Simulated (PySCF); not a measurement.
A table of computed properties in which two entries of one column were swapped by mistake.

```csv
no.,species (SMILES),level of the electronic properties,HOMO energy,smallest rotational constant,HOMO–LUMO gap
1,[H]/N=C(\CC#C[SiH3])C(N)=O,PBE0/pcSseg-1,-7.49 eV,2.985 GHz,6.01 eV
2,[CH2+]c1cccc(C(F)(F)F)c1,PBE0/pcSseg-1,-13.36 eV,0.623 GHz,4.02 eV
3,C=Cc1cc(O[SiH3])n[nH]1,PBE0/pcSseg-1,-6.56 eV,0.589 GHz,5.56 eV
4,OCC1C=C1,CAM-B3LYP/def2-SVPD,-8.68 eV,0.439 GHz,9.41 eV
5,COc1[nH]nnc1C#N,PBE0/def2-SVPD,-7.65 eV,1.030 GHz,6.94 eV
```

Geometries and rotational constants: GFN2-xTB. Species are written as SMILES; each is one conformer at its optimised geometry, gas phase, non-relativistic unless stated. Electronic properties by PySCF.

Dipoles, sizes and rotational constants follow the conformer. The torsions of the flexible species, by atom-mapped SMILES:
- `[H]/[N:1]=[C:2](\[CH2:3][C:4]#[C:5][SiH3:6])[C:7]([NH2:8])=[O:9]`: N1–C2–C3–C4 0°, N1–C2–C7–N8 1°, H–N8–C7–C2 180°, H–N8–C7–C2 0°
- `[CH2+:1][c:2]1[cH:3][cH:4][cH:5][c:6]([C:7]([F:8])([F:9])[F:10])[cH:11]1`: C5–C6–C7–F8 -161°
- `[CH2:1]=[CH:2][c:3]1[cH:4][c:5]([O:6][SiH3:7])[n:8][nH:9]1`: C1–C2–C3–C4 0°, C4–C5–O6–Si7 180°
- `[OH:1][CH2:2][CH:3]1[CH:4]=[CH:5]1`: O1–C2–C3–C4 -92°, H–O1–C2–C3 53°
- `[CH3:1][O:2][c:3]1[nH:4][n:5][n:6][c:7]1[C:8]#[N:9]`: C1–O2–C3–N4 180°

Q: Which two entries changed places?

A: The smallest rotational constant of rows 1 and 4. The true values are 0.439 GHz for `[H]/N=C(\CC#C[SiH3])C(N)=O` (17 atoms, 74 electrons) and 2.985 GHz for `OCC1C=C1` (11 atoms, 38 electrons), the smallest and the largest in that column.

Q: Restore the column in rising order.

A: row 1: 0.439 GHz, row 3: 0.589 GHz, row 2: 0.623 GHz, row 5: 1.030 GHz, row 4: 2.985 GHz.

Q: Give the restored column in cm⁻¹.

A: row 1: 0.0146 cm⁻¹, row 2: 0.0208 cm⁻¹, row 3: 0.0196 cm⁻¹, row 4: 0.0996 cm⁻¹, row 5: 0.0344 cm⁻¹.

Wall-clock times: TDDFT CAM-B3LYP/def2-SVPD (11 atoms), 21 s; PBE0/pcSseg-1 NMR shielding (3 runs, 17 atoms), 32 to 46 s each; TDDFT PBE0/def2-SVPD (13 atoms), 99 s. They ran on one thread of Arm Neoverse V1 or Arm Neoverse V2 (where recorded). This isn't a like-for-like benchmark. Some hosts were shared, so the times are rough.
